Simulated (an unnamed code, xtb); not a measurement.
One start, two levels: CH6F2Si2 (intended: SMILES FC[SiH2][SiH2]F), every atom displaced at random, sigma 0.45 A.

```xyz
11

F      0.4303    -1.0591     2.7449
C     -0.2968    -0.7916     1.3551
Si     0.2283    -0.3146     0.2511
Si    -0.6976     1.0458    -1.6883
F     -1.2909     1.7284    -0.6493
H     -0.4960     0.1145     2.1981
H     -1.3974    -0.5670     1.3957
H      1.4356    -1.6638    -0.9008
H      2.2195     0.0957     0.0924
H     -0.9560    -0.2178    -2.6681
H      0.8209     1.6296    -2.1308
```
Charge 0, spin multiplicity 1.

With GFN2-xTB in xtb 6.7.1 the first stationary point (very flat minimum (lowest mode 2 cm⁻¹; its symmetry is not resolved)) lies 2357.6 kJ/mol below the start; the intended bonds are there; point group C1.

What does PBE0/def2-TZVP, restricted as run in the unnamed code give from the same start?

The same connectivity: the first stationary point (minimum) lies 1712.9 kJ/mol below the start; the intended bonds are there; point group C1.
Bond lengths (Å): F1–C2 1.390, C2–Si3 1.900, C2–H6 1.095, C2–H7 1.095, Si3–Si4 2.349, Si3–H8 1.489, Si3–H9 1.487, Si4–F5 1.608, Si4–H10 1.487, Si4–H11 1.486; angles (°): F1–C2–Si3 110.5, F1–C2–H6 108.2, F1–C2–H7 108.1, Si3–C2–H6 111.0, Si3–C2–H7 111.1, H6–C2–H7 107.8, C2–Si3–Si4 110.2, C2–Si3–H8 109.6, C2–Si3–H9 109.6, Si4–Si3–H8 108.0, Si4–Si3–H9 110.3, H8–Si3–H9 109.1, Si3–Si4–F5 109.6, Si3–Si4–H10 111.6 (the first ones only).  Bonds are judged by distance (1.2 times the sum of covalent radii, 1.32 for bridging hydrogen, 1.5 where pieces are held stiffly; atoms across a flat four-ring of two O, N, S or halogen bridges, and doubly bridged s-block atoms, are not joined).
